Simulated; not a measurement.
All-electron atom: the mendelevium ion Md3+ in [Rn] 5f12 (the NIST ground configuration).

All-electron calculation, scalar-relativistic Kohn-Sham, r2SCAN, spin-polarised, spherical densities, finite nucleus; open shells are filled with parallel spins first (spin-orbit coupling, left out, can overturn this in heavy ions); meta-GGA in the generalised Kohn-Sham scheme; Fermi nuclear charge, rms radius 5.89 fm (estimated from 0.836 A^(1/3) + 0.57 fm). Program: a radial shooting solver on a logarithmic mesh with Libxc functionals.

Energy parts (eV):
total: -969024.84
kinetic: 1190725.65
electron-nucleus: -2497504.03
Hartree: 352993.52
exchange-correlation: -15239.98

Orbitals (lengths in bohr, moments of r in powers of bohr):
orbital  occ.  eigenvalue (eV)       <r^4>
1s up       1        -146395.4   1.171e-07
1s down     1        -146395.4   1.171e-07
2s up       1        -28470.09  0.00001525
2s down     1        -28470.09  0.00001525
2p up       3        -22778.55  0.00001548
2p down     3        -22778.54  0.00001548
3s up       1        -7434.812   0.0005355
3s down     1        -7434.363   0.0005355
3p up       3        -5883.607   0.0006938
3p down     3        -5883.123   0.0006938
3d up       5        -4724.666   0.0005453
3d down     5        -4724.294   0.0005452
4s up       1        -2023.234     0.01032
4s down     1        -2023.034     0.01032
4p up       3        -1517.257     0.01511
4p down     3        -1517.143     0.01511
4d up       5        -1073.363     0.01858
4d down     5        -1073.210     0.01857
4f up       7        -628.1470     0.01871
4f down     7        -627.7859     0.01869
5s up       1        -491.1939      0.1688
5s down     1        -490.0354      0.1681
5p up       3        -329.6481      0.2869
5p down     3        -328.0611      0.2859
5d up       5        -176.6042      0.5453
5d down     5        -174.7655      0.5456
5f up       7         -36.6472       3.196
5f down     5         -34.9724       3.412
6s up       1         -93.6247       3.927
6s down     1         -92.3198       4.011
6p up       3         -55.0645       9.830
6p down     3         -54.2685       10.10
6d up       0         -23.1373       53.06
6d down     0         -22.7780       55.26
7s up       0         -23.7702       123.7
7s down     0         -23.5167       127.3

The highest occupied level is 5f down at -34.972 eV. The density falls to 0.001 e/bohr^3 at r = 3.25 bohr. Spin moment in Bohr magnetons: 2. The electron density at the nucleus is 1.495e+07 e/bohr^3 (large components only).

Cost: the run behind this needed 0.36 s on one thread (processor not recorded).
